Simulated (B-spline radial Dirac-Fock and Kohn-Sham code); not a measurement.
**Atomic SCF run for Hs**

ΔSCF core binding energies without Breit or QED terms, calculated with a radial finite-basis atomic code. Keys: rel is the Hamiltonian (dirac, or spin-free x2c and nr, where L3 and M5 stand for the whole 2p and 3d shells), method is hf or an exchange,correlation pair (spin-unpolarised, also for the hole states), nuc the nuclear model, radius_factor scales its radius, rmax is the box in bohr, h the logarithmic mesh step, order the B-spline order, points the quadrature points per cell, c_factor scales the speed of light, and damp, ndamp, maxit and tol steer the iteration. The run stops when the commutator error falls below 10·tol·max(1, Z/10), or the numerical noise floor, and the energy has settled to about 1e-8 Ha; the virial ratio is −V/T.

Input (task.json):

```json
{"items": [{"Z": 108, "q": 0, "cfg": [[1, 0, 2], [2, 0, 2], [2, 1, 6], [3, 0, 2], [3, 1, 6], [3, 2, 10], [4, 0, 2], [4, 1, 6], [4, 2, 10], [4, 3, 14], [5, 0, 2], [5, 1, 6], [5, 2, 10], [5, 3, 14], [6, 0, 2], [6, 1, 6], [6, 2, 6], [7, 0, 2]], "A": 269, "rrms": 5.9666, "do": "settings", "holes": ["K", "L3", "M5"],
  "settings": [{"rel": "dirac", "method": "hf", "nuc": "fermi", "radius_factor": 1.0, "rmax": 45.0, "h": 0.3, "order": 8, "points": 10, "c_factor": 1.0, "maxit": 85, "damp": 0.5, "ndamp": 3, "tol": 1e-14}]}]}
```

Command: `python xray2_run.py task.json out`

Ground-state iterations:

```
iter   energy (Ha)        error
   1   -42831.30046233  7.51e+00
   2   -42836.24241511  4.70e-01
   3   -42837.56108715  1.46e-01
   4   -42837.58847798  6.36e-02
   5   -42837.59187513  1.11e-02
   6   -42837.59216316  1.68e-03
   7   -42837.59217640  2.26e-04
   8   -42837.59217683  5.45e-05
   9   -42837.59217689  2.64e-05
  10   -42837.59217691  1.52e-06
  11   -42837.59217691  3.77e-07
  12   -42837.59217691  7.35e-08
```

The ground state converged in 12 iterations, with total energy -42837.59218 Ha, virial ratio 1.72912 and highest orbital energy -8.71 eV. ΔSCF binding energies: K (1s) 174355.0 eV, L3 (2p3/2) 25095.8 eV, M5 (3d5/2) 5598.0 eV.

One setting is outside the advised range (tolerance below the noise), but here it does no visible harm: the result matches the run with default settings.
